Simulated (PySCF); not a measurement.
One entry of a table of gas-phase calculations, keyed by method. Lists by class give the value and the number of equivalent atoms.

```json
{
 "formula": "C5H10F2OSi",
 "smiles": "C[C@@H]1C[SiH2][C@H](F)[C@@H](F)O1",
 "charge": 0,
 "multiplicity": 1,
 "geometry_level": "PBE0-D3(BJ)/def2-SVP",
 "atoms_angstrom": [
  ["C", -1.921, -1.59, -0.108],
  ["C", -0.786, -0.662, 0.268],
  ["C", -1.053, 0.796, -0.114],
  ["Si", 0.443, 1.854, 0.315],
  ["C", 1.858, 0.761, -0.351],
  ["F", 1.865, 0.881, -1.734],
  ["C", 1.601, -0.71, -0.028],
  ["F", 1.795, -0.849, 1.331],
  ["O", 0.372, -1.182, -0.395],
  ["H", -1.686, -2.622, 0.19],
  ["H", -2.078, -1.572, -1.197],
  ["H", -2.852, -1.28, 0.387],
  ["H", -0.614, -0.729, 1.358],
  ["H", -1.965, 1.154, 0.388],
  ["H", -1.229, 0.855, -1.202],
  ["H", 0.571, 2.042, 1.792],
  ["H", 0.457, 3.178, -0.371],
  ["H", 2.856, 1.028, 0.033],
  ["H", 2.335, -1.344, -0.552]
 ],
 "electronic_structure_code": "PySCF",
 "results": {
  "PBE0-D3(BJ)/def2-SVP geometry optimisation, gas phase": {
   "point_group": "C1",
   "rotational_constants_GHz": [1.725, 1.224, 1.004]
  },
  "PBE0/def2-SVPD ground state, ΔSCF and vertical TDDFT (core frozen in the response)": {
   "dipole_D": 1.57,
   "homo_eV": -8.08,
   "lumo_eV": 0.41,
   "S1_eV": 7.3,
   "strongest_line_of_10_singlets_eV": 8.24,
   "T1_tda_eV": 6.89,
   "polarisability_au": 89.6,
   "vertical_ip_eV": 9.92,
   "r2_bohr2_about_centre_of_nuclear_charge": 1343.4,
   "singlets_eV_and_f": [
    [7.3, 0.013],
    [7.52, 0.004],
    [7.75, 0.003],
    [7.76, 0.022],
    [7.93, 0.036],
    [8.11, 0.013],
    [8.22, 0.01],
    [8.24, 0.066],
    [8.35, 0.029],
    [8.38, 0.005]
   ],
   "triplets_tda_eV": [6.89, 7.21, 7.35, 7.51]
  },
  "PBE0/pcSseg-1 ground state and GIAO shieldings, non-relativistic": {
   "shift_vs_computed_TMS_C_by_class_ppm": [
    [108.8, 1],
    [79.6, 1],
    [64.5, 1],
    [27.5, 1],
    [12.8, 1]
   ],
   "shift_vs_computed_TMS_H_by_class_ppm": [
    [5.83, 1],
    [4.32, 1],
    [4.26, 1],
    [4.23, 1],
    [4.06, 1],
    [1.33, 3],
    [1.03, 1],
    [0.54, 1]
   ],
   "shielding_other_nuclei_by_class_ppm": [
    ["O", 227.8, 1],
    ["F", 340.3, 1],
    ["F", 428.4, 1],
    ["Si", 400.9, 1]
   ],
   "charges_hirshfeld_e_by_atom": [-0.12, 0.05, -0.17, 0.32, -0.05, -0.11, 0.11, -0.11, -0.13, 0.04, 0.04, 0.05, 0.03, 0.05, 0.04, -0.08, -0.07, 0.04, 0.05]
  },
  "delta-SCF UKS SCAN, pcX-2 on the ionised atom, pcseg-1 elsewhere, spin-free X2C; 2p3/2 from a spin–orbit splitting computed afterwards within the 2p shell": {
   "core_binding_eV": [
    ["Si2p3/2", 106.69, 1],
    ["C1s", 290.34, 1],
    ["C1s", 290.72, 1],
    ["C1s", 292.33, 1],
    ["C1s", 292.48, 1],
    ["C1s", 294.51, 1],
    ["O1s", 538.7, 1],
    ["F1s", 692.36, 1],
    ["F1s", 692.57, 1],
    ["Si1s", 1846.43, 1]
   ]
  }
 }
}
```

The vertical singlet–triplet gap S1 − T1 is 0.41 eV (TDDFT singlet less Tamm–Dancoff triplet; S1: HOMO→LUMO, weight 0.70; T1: HOMO→LUMO+1, weight 0.29, beside HOMO→LUMO+2, weight 0.26). The ΔSCF ionisation energy exceeds −ε(HOMO) by 1.84 eV with PBE0. The polarisability is 13.28 Å³ as a volume (1 au = 0.148185 Å³), or 1.12 au for each of the 80 electrons. In wavenumbers S1 is 58900 cm⁻¹ (1 eV = 8065.54 cm⁻¹).

 NMR classes are plain means over equivalent atoms (diastereotopic ones count apart unless rotation or inversion swaps them), as if these changed places fast; in this geometry the members of some classes differ.

One conformer stands for the species.

Time and hardware: 4 timed runs behind this (inputs of 19 atoms) took 88 s to 14 min of wall time each, on one thread of Arm Neoverse N1. Of these: PBE0/pcSseg-1 NMR shielding, 88 s; PBE0-D3(BJ)/def2-SVP geometry optimisation, 3 min; TDDFT PBE0/def2-SVPD, 14 min. The times give a sense of scale, and aren't a controlled comparison. The hosts were shared with other jobs.
